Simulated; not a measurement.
CH₃BFI (`CB(F)I`). Charge 0, multiplicity 1. I: def2 effective core potential. Geometry: relaxed with PBE0-D4/def2-TZVP.

```xyz
7

C     0.365    0.653   -0.174
B    -0.395   -0.694   -0.048
F    -0.759   -1.398   -1.098
I    -0.902   -1.526    1.867
H    -0.151    1.441    0.381
H     1.355    0.562    0.285
H     0.486    0.961   -1.214
```

Task: What is the dipole moment at r2SCAN/def2-TZVPP? (Best estimate.)

Result: The calculation gave: 1.73 D, with components (0.84, 1.45, -0.42) D in this frame, pointing from negative to positive charge.

Task: And with PBE, B3LYP, ωB97M-V? (Estimate.)

Result: Computed: PBE 1.61 D, B3LYP 1.66 D, ωB97M-V 1.72 D.

Task: Give the Mulliken charges with r2SCAN, ωB97M-V, B3LYP in def2-TZVPP. (Best estimate.)

Result: the program gave:
| atom | r2SCAN | ωB97M-V | B3LYP |
| --- | --- | --- | --- |
| C1 | -0.24 | -0.34 | -0.31 |
| B2 | 0.27 | 0.18 | 0.23 |
| F3 | -0.22 | -0.19 | -0.20 |
| I4 | -0.06 | -0.04 | -0.07 |
| H5 | 0.09 | 0.13 | 0.12 |
| H6 | 0.09 | 0.13 | 0.12 |
| H7 | 0.08 | 0.12 | 0.11 |

B3LYP here is the variant with VWN-RPA as its local correlation; programs differ in this.

Wall-clock times of runs on this molecule (7 atoms): PBE0-D4/def2-TZVPP single point, 2.8 s; B97M-V/def2-TZVPP single point, 7 s; wB97M-V/def2-TZVPP single point, 11 s; PBE0-D4/def2-TZVP relaxation, 2.2 min; PBE0-D4/def2-TZVP vibrational analysis, 2.4 min. They ran on 2 threads (processor not recorded). The program was a development build.
